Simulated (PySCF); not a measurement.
Choosing a molecule for a target property.

All species are isolated and taken at one optimised geometry, non-relativistic unless stated; the electronic structure was computed with PySCF and density fitting.

The conformers computed, where there is a choice (atom-mapped SMILES and torsion angles):
- `[O:1]=[CH:2][C@@H:3]([CH2:4][F:5])[CH2:6][Cl:7]`: O1–C2–C3–C4 -130°, C2–C3–C4–F5 -62°, C2–C3–C6–Cl7 172°
- `[CH3:1][CH2:2][n:3]1[n:4][cH:5][cH:6][n:7]1`: C1–C2–N3–N4 -89°
- `[CH3:1][CH2:2][C@H:3]([F:4])[C:5](=[O:6])[Cl:7]`: C1–C2–C3–F4 -167°, C2–C3–C5–O6 -84°

(1) Wanted: lowest singlet excitation below 4.6 eV (TDDFT PBE0/def2-SVPD) and electronic spatial extent ⟨r²⟩ about the centre of nuclear charge above 730 bohr² (PBE0/def2-SVPD), at GFN2-xTB geometries. Which candidate meets both?
A. `O=C[C@@H](CF)CCl`
B. `F[C@H](C(Cl)=O)CC`
C. `c1cnsc1Cl`
D. `CCN1N=CC=N1`

(2) Wanted: lowest triplet excitation (Tamm–Dancoff) between 3.7 eV and 4.7 eV (TDA PBE0/def2-SVPD) and HOMO–LUMO gap above 7 eV (PBE0/def2-SVPD), at GFN2-xTB geometries. Which candidate meets both?
A. `O=C[C@@H](CF)CCl`
B. `CCN1N=CC=N1`
C. `c1cnsc1Cl`
D. `F[C@H](C(Cl)=O)CC`

(3) Wanted: smallest rotational constant below 1.1 GHz (GFN2-xTB) and HOMO energy below -7.66 eV (PBE0/def2-SVPD), at GFN2-xTB geometries. Which candidate meets both?
A. `CCN1N=CC=N1`
B. `F[C@H](C(Cl)=O)CC`
C. `O=C[C@@H](CF)CCl`
D. `c1cnsc1Cl`

Results:

(1) A. Computed values:
```csv
species,lowest singlet excitation,electronic spatial extent ⟨r²⟩ about the centre of nuclear charge
O=C[C@@H](CF)CCl,4.25 eV,1100 bohr²
F[C@H](C(Cl)=O)CC,4.97 eV,956 bohr²
c1cnsc1Cl,5.43 eV,763 bohr²
CCN1N=CC=N1,6.39 eV,707 bohr²
```

(2) D. Computed values:
| species | lowest triplet excitation (Tamm–Dancoff) | HOMO–LUMO gap |
| --- | --- | --- |
| O=C[C@@H](CF)CCl | 3.61 eV | 6.59 eV |
| c1cnsc1Cl | 3.80 eV | 6.32 eV |
| F[C@H](C(Cl)=O)CC | 4.41 eV | 7.15 eV |
| CCN1N=CC=N1 | 4.99 eV | 7.51 eV |

(3) C. Computed values:
| species | smallest rotational constant | HOMO energy |
| --- | --- | --- |
| O=C[C@@H](CF)CCl | 0.959 GHz | -7.93 eV |
| F[C@H](C(Cl)=O)CC | 1.281 GHz | -8.71 eV |
| c1cnsc1Cl | 1.418 GHz | -7.71 eV |
| CCN1N=CC=N1 | 1.850 GHz | -7.60 eV |

Cost: 4 timed runs behind this (TDDFT PBE0/def2-SVPD; inputs of 8 to 14 atoms) needed 14 to 72 s of wall time each, on one thread (processor not recorded).
